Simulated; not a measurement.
`FC1[SiH2]C1=S` + CH₄ → `CC1[SiH2]C1=S` + H–F at 500 K and 1 bar (formal exchange of groups at a C–F bond).

Calculated with an electronic-structure code (gas phase, PBE0-D4/def2-TZVP geometries, no zero-point term in ΔE). CBS: MP2 limit from def2 TZ/QZ plus the TZ coupled-cluster correction, frozen cores. This one scheme is used for every species.

```tsv
species	CCSD(T)/CBS energy (Eh)	H − E (kJ/mol)	S (J/(mol·K))
`FC1[SiH2]C1=S`	-864.44735	148.2	379.1
CH₄	-40.46206	135.6	206.8
`CC1[SiH2]C1=S`	-804.54098	247.5	402.6
H–F	-100.39570	39.4	188.7
```

H − E and S are ideal-gas, rigid-rotor, harmonic terms from PBE0-D4/def2-TZVP, for one conformer and one mirror image of each species. 1 Eh = 2625.50 kJ/mol, R = 8.31446 J/(mol·K).

Problem. By hand: ΔE, ΔH, ΔS and ΔG.

Solution. ΔE = (-804.54098) + (-100.39570) − (-864.44735) − (-40.46206) = -0.02727 Eh = -71.6 kJ/mol. Δ(H − E) = 247.5 + 39.4 − 148.2 − 135.6 = 3.1, so ΔH = -68.5 kJ/mol. ΔS = 402.6 + 188.7 − 379.1 − 206.8 = 5.4 J/(mol·K). ΔG = -68.5 − 500 × (5.4)/1000 = -71.2 kJ/mol.

Problem. By hand: the equilibrium constant, and the temperature at which ΔG would vanish if ΔH and ΔS stayed fixed.

Solution. log₁₀ K = −ΔG/(RT ln 10) = 7.4. ΔH and −TΔS have one sign here, so there is no such temperature.

The number of gas molecules stays the same, so ΔS is small and ΔH decides. A doubt of 5 kJ/mol in ΔE shifts log₁₀ K by 0.5 here. Other conformers and mirror images would add mixing entropy, several J/(mol·K) or more a flexible species. These are equilibria of isolated gas molecules and say nothing of rates. Largest T1 diagnostic: 0.017 (customary marks: 0.02 for closed shells, 0.045 for open ones).

ΔS is within the doubt of such terms, so its sign, and with it that verdict, could turn.

Wall-clock times of runs on species here (2 to 11 atoms): PBE0-D4/def2-TZVP relaxation (4 runs), 0.76 s to 5.1 min each; PBE0-D4/def2-TZVP vibrational analysis (4 runs), 1.2 s to 8.4 min each. They ran on 2 to 4 threads of AMD EPYC or Arm Neoverse V1 (where recorded). Some hosts were shared with other jobs. The program was a development build.
